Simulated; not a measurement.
Reactions of `[Cl][AlH][GeH3]`.

Program: an electronic-structure code. Geometries: PBE0-D4/def2-TZVP. ΔE: electronic, gas phase. CBS: MP2 limit from def2 TZ/QZ plus the TZ coupled-cluster correction, frozen cores. This one scheme is used for every species. DFT in def2-TZVPP. B3LYP here is the variant with VWN-RPA as its local correlation; programs differ in this. def2 core potentials past Kr. For Ge, Sb outer-core shells are correlated without core-valence functions, which leaves a few kJ/mol of doubt a bond. Scalar relativity is left out up to krypton. Each species was taken in one conformer, which may not be the lowest.

```tsv
reaction	ωB97M-V (kcal/mol)	r2SCAN-D4 (kcal/mol)	B3LYP-D4 (kcal/mol)	CCSD(T)/CBS(def2) (kcal/mol)
`[Cl][AlH][GeH3]` + `BC[SiH](N)Cl` → `B[CH2][AlH][GeH3]` + `N[SiH](Cl)Cl`	12.3	11.9	12.5	12.5
`[Cl][AlH][GeH3]` + `C[S][SbH2]` → `C[S][AlH][Cl]` + `[GeH3][SbH2]`	-22.3	-22.0	-21.0	-21.4
`[Cl][AlH][GeH3]` + `N=C=O` → `O=C=[N][AlH][Cl]` + GeH₄	-28.7	-27.9	-28.5	-28.1
`[Cl][AlH][GeH3]` + `[SiH3]N[SiH3]` → `[SiH3][N]([SiH3])[AlH][Cl]` + GeH₄	-19.9	-19.3	-19.1	-19.4
`[Cl][AlH][GeH3]` + `C[SiH](F)CF` → `F[CH2][AlH][GeH3]` + `C[SiH](F)Cl`	15.3	15.6	15.5	15.8
`[Cl][AlH][GeH3]` + `CC(C)[NH][AlH][F]` → `CC(C)[NH][AlH][Cl]` + `[F][AlH][GeH3]`	-0.1	-0.1	-0.1	0.0
`[Cl][AlH][GeH3]` + `FC(Cl)C[SiH3]` → `[F][AlH][GeH3]` + `[SiH3]CC(Cl)Cl`	-4.0	-3.1	-4.7	-6.3
`[Cl][AlH][GeH3]` + `CN(C)[SiH](C)C` → `C[SiH](C)[AlH][Cl]` + `C[N](C)[GeH3]`	21.7	20.7	20.7	20.1
`[Cl][AlH][GeH3]` + `C[N](C)[Ge]([F])([F])[F]` → `C[N](C)[AlH][Cl]` + `[F][Ge]([F])([F])[GeH3]`	-21.1	-21.2	-22.2	-19.3
`[Cl][AlH][GeH3]` + `[CH3][AlH][S]C` → `[CH3][AlH][S][GeH3]` + `[CH3][AlH][Cl]`	-22.2	-21.4	-20.7	-21.3
```

Largest T1 diagnostic: 0.018, for `N=C=O`.

Wall times of runs on species here (4 to 19 atoms): PBE0-D4/def2-TZVPP single point (29 runs), 0.7 to 22 s each on 2 to 4 threads, plus one NVIDIA H100 GPU for 5 of the runs; PBE0-D4/def2-TZVP vibrational analysis (19 runs), 16 s to 4.1 min each on 2 to 4 threads, plus one NVIDIA H100 GPU for 2 of the runs. They ran on various AMD EPYC and Arm Neoverse processors (where recorded). Some hosts and some GPUs were shared, and the program was a development build.
